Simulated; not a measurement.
`CC(=N)C[SiH3]` and `C[Te]C(C)=N` differ in one atom or group.

PBE0-D4/def2-TZVP geometries, multiplicity 1. Each molecule was computed in one conformer, which needn't be the lowest.

Elements past krypton have def2 core potentials.

```
                             property  `CC(=N)C[SiH3]`
HOMO energy (ωB97M-V/def2-TZVPP) / eV            -9.86
  LUMO energy (B3LYP/def2-TZVPP) / eV            -0.26
 HOMO–LUMO gap (PBE0/def2-TZVPP) / eV             7.43
   LUMO energy (PBE0/def2-TZVPP) / eV            -0.02
LUMO energy (ωB97M-V/def2-TZVPP) / eV             2.01
    LUMO energy (PBE/def2-TZVPP) / eV            -1.10
```

**Question.** Give the same properties after the change, and the shifts. (Estimate.)

**Answer.** Computed: 
```csv
property,`C[Te]C(C)=N`,shift
HOMO energy (ωB97M-V/def2-TZVPP) / eV,-8.18,1.68
LUMO energy (B3LYP/def2-TZVPP) / eV,-0.96,-0.70
HOMO–LUMO gap (PBE0/def2-TZVPP) / eV,5.38,-2.05
LUMO energy (PBE0/def2-TZVPP) / eV,-0.71,-0.69
LUMO energy (ωB97M-V/def2-TZVPP) / eV,1.03,-0.98
LUMO energy (PBE/def2-TZVPP) / eV,-1.52,-0.42
```

With PBE0 the HOMO rises by 1.35 eV and the LUMO falls by 0.69 eV, so the gap narrows by about 2.04 eV. PBE moves the HOMO by 0.85 eV and ωB97M-V by 1.68 eV.

B3LYP here is the variant with VWN-RPA as its local correlation; programs differ in this.

Spin–orbit coupling is left out; it splits and shifts lone-pair levels of the heavy atoms by tenths of an eV.

Positive LUMOs are unbound, so they and the gaps depend on the basis.

Wall times of runs on species here (12 to 14 atoms): PBE0-D4/def2-TZVPP single point (2 runs), 5.5 to 19 s each; wB97M-V/def2-TZVPP single point (2 runs), 18 to 51 s each; PBE0-D4/def2-TZVP relaxation (2 runs), 47 s to 2.2 min each. They ran on 4 threads of AMD EPYC or Arm Neoverse V1. The hosts were shared, so the times are rough. The program was a development build.
